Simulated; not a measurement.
CHF, SMILES `[CH]F` (charge 0, multiplicity 1).

Z-matrix (Å, degrees):
```
C
F 1 1.3005
H 1 1.1265 2 102.32
```
Charge 0, spin multiplicity 1.

Problem. Give the natural occupations of the active orbitals, the CASSCF energy and the corrected energy for frozen-core fic-MRCISD+Q@CASSCF(2e,2o)/cc-pVTZ // PBE0-D3(BJ)/def2-TZVP.

Solution. 
```
Quantity                        Value
-----------------------  ------------
natural occupations        1.93, 0.07
CASSCF energy            -137.8335 Ha
corrected energy         -138.2220 Ha
weight of the reference         0.925
```
